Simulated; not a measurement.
Te II, 51 electrons, occupied as [Kr] 4d10 5s2 5p3. Calculated with a radial shooting solver on a logarithmic mesh with Libxc functionals: scalar-relativistic Kohn-Sham, LDA (Slater exchange, Perdew-Wang correlation), spin-polarised, spherical densities, finite nucleus; open shells are filled with parallel spins first (spin-orbit coupling, left out, can overturn this in heavy ions); Fermi nuclear charge, rms radius 4.7423 fm.

Local quantities along the radius. ELF = 1/(1 + alpha^2) is the electron localisation function; alpha = (tau - tau_W)/tau_unif compares the Pauli kinetic energy density with that of the uniform gas (summed over spins). tau is taken from the large components.

```
   r/bohr * ELF (the largest magnitude, 0.999, reaches the edge; | marks zero)
 0.001322 |                                                      *
 0.001792 |                                                      *
 0.002448 |                                                      *
 0.003344 |                                                      *
 0.004532 |                                                      *
 0.006192 |                                                      *
 0.008391 |                                                      *
  0.01146 |                                                      *
  0.01566 |                                                    *
  0.02123 |                                               *
    0.029 |                              *
  0.03961 |                 *
  0.05369 |                       *
  0.07335 |                                      *
   0.1002 |                                       *
   0.1358 |                      *
   0.1855 |                     *
   0.2514 |                                       *
   0.3435 |                                     *
   0.4693 |          *
    0.636 |                              *
   0.8689 |                                         *
    1.187 |                         *
    1.609 |                *
    2.198 |                                     *
    3.002 |                                          *
    4.069 |                       *
    5.559 | *
    7.534 *
```

On this mesh the ELF has minima near r = 0.040, 0.16, 0.47, 1.6 bohr, which separate the shells, and maxima near 0.085 (0.75), 0.30 (0.76), 0.87 (0.76), 2.6 (0.79).

Self-consistent cycle (total energy in hartree, residual of the potential): 1: -6787.128168, 4e+00; 2: -6788.052089, 2e+00; 3: -6788.315418, 3e-01; 4: -6788.327342, 5e-02; 5: -6788.327671, 1e-02; 6: -6788.327909, 2e-03; 7: -6788.327883, 6e-04; 8: -6788.327884, 3e-04; 9: -6788.327885, 3e-05; 10: -6788.327885, 1e-05; 11: -6788.327885, 3e-06; 12: -6788.327885, 2e-08; 13: -6788.327885, 8e-09.

Cost: the calculation behind this took 0.23 s of wall time on one thread of AMD EPYC 7R43. The host was shared, so the time is rough.
